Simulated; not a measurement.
All-electron atom: the francium ion Fr2+ in [Hg] 6p5. All-electron calculation, Dirac Kohn-Sham, PBEsol, spin-unpolarised, spherical densities, point nucleus; open shells are shared between the two j in proportion to 2j + 1. Program: a radial shooting solver on a logarithmic mesh with Libxc functionals.

Normalised radial functions P(r) = r R(r) (large component), r in bohr:

```
   r/bohr * 5p3/2, o 6p1/2, + 6d3/2 (the largest magnitude, 1.27, reaches the edge; | marks zero, & curves that meet)
 0.001761                             &
 0.002823                             &
 0.004563                             +&
 0.007315                             +o*
  0.01182                             + o*
  0.01895                             +  o  *
  0.03063                             |+ o    *
  0.04911                             |o+  *
  0.07936                         *o  | +
   0.1272                  *      o   | +
   0.2056                           + |  o*
   0.3296                          +  |   o          *
   0.5285                  *   o      | +
    0.854  *                       o  |     +
    1.369                  *        + |              o
    2.213                 +          *|              o
    3.547                 +           *    o
    5.733                         +   &
    9.191                             &
```

5p3/2: eigenvalue -149.93 eV, 3 radial nodes at r = 0.0669, 0.190, 0.454 bohr, <r> = 0.872 bohr, 90 % of the charge inside 1.25 bohr. 6p1/2: eigenvalue -30.567 eV, 4 radial nodes at r = 0.0574, 0.169, 0.399, 0.935 bohr, <r> = 1.98 bohr, 90 % of the charge inside 2.86 bohr. 6d3/2 (empty): eigenvalue -11.329 eV, 3 radial nodes at r = 0.165, 0.452, 1.24 bohr, <r> = 3.26 bohr, 90 % of the charge inside 4.84 bohr.

Run time: the calculation behind this took 0.24 s of wall time on one thread (processor not recorded).
